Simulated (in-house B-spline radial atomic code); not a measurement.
Inner levels of mendelevium as electrons are removed. A shift is the extra binding of the orbital against the neutral atom ([Rn] 5f13 7s2). Computed with a radial B-spline atomic code at the basis-set limit: non-relativistic Hartree-Fock, average of the configuration, point nuclei.

This level leaves out relativity, spin-orbit splitting included, which matters for heavy ions.

| ion | configuration | shift of 1s (eV) | radius of 1s (bohr) | Σ<r²> (bohr²) | change of density at nucleus (bohr⁻³) |
| --- | --- | --- | --- | --- | --- |
| Md85+ | [Ne] 3s2 3p4 | 8044.28 | 0.014957 | 0.15998 | -1333.3 |
| Md86+ | [Ne] 3s2 3p3 | 8306.36 | 0.014955 | 0.13826 | -1025.77 |
| Md87+ | [Ne] 3s2 3p2 | 8570.19 | 0.014954 | 0.11683 | -715.45 |
| Md88+ | [Ne] 3s2 3p1 | 8835.75 | 0.014953 | 0.095664 | -402.34 |
| Md89+ | [Ne] 3s2 | ? | ? | ? | ? |
| Md90+ | [Ne] 3s1 | 9349.2 | 0.014951 | 0.051625 | -10348.3 |
| Md91+ | [He] 2s2 2p6 | 9596.71 | 0.01495 | 0.028727 | -20746.6 |
| Md92+ | [He] 2s2 2p5 | 10204.4 | 0.014944 | 0.025311 | -19929.9 |
| Md93+ | [He] 2s2 2p4 | 10816.3 | 0.014937 | 0.021953 | -19106 |
| Md94+ | [He] 2s2 2p3 | 11432.2 | 0.014931 | 0.018652 | -18274.8 |
| Md95+ | [He] 2s2 2p2 | 12052.1 | 0.014924 | 0.015408 | -17436.3 |
| Md96+ | [He] 2s2 2p1 | ? | ? | ? | ? |
| Md97+ | [He] 2s2 | 13304.3 | 0.014911 | 0.0090811 | -15737.5 |
| Md98+ | [He] 2s1 | 13841.7 | 0.01491 | 0.0048132 | -54771.4 |
| Md99+ | 1s2 | ? | ? | ? | ? |
| Md100+ | 1s1 | 16094.9 | 0.014851 | 0.00029409 | -417921 |

(1) Fill in the row of Md89+.

(2) Fill in the row of Md96+.

(3) Fill in the row of Md99+.

Answers

(1) shift of 1s (eV): 9103.05; radius of 1s (bohr): 0.014951; Σ<r²> (bohr²): 0.074772; change of density at nucleus (bohr⁻³): -86.437.

(2) shift of 1s (eV): 12676.2; radius of 1s (bohr): 0.014918; Σ<r²> (bohr²): 0.012218; change of density at nucleus (bohr⁻³): -16590.5.

(3) shift of 1s (eV): 14381.7; radius of 1s (bohr): 0.014907; Σ<r²> (bohr²): 0.00059285; change of density at nucleus (bohr⁻³): -94291.6.

Timing: 17 timed runs behind this needed 0.02 to 0.15 s of wall time each (median 0.03 s), on one thread (processor not recorded).
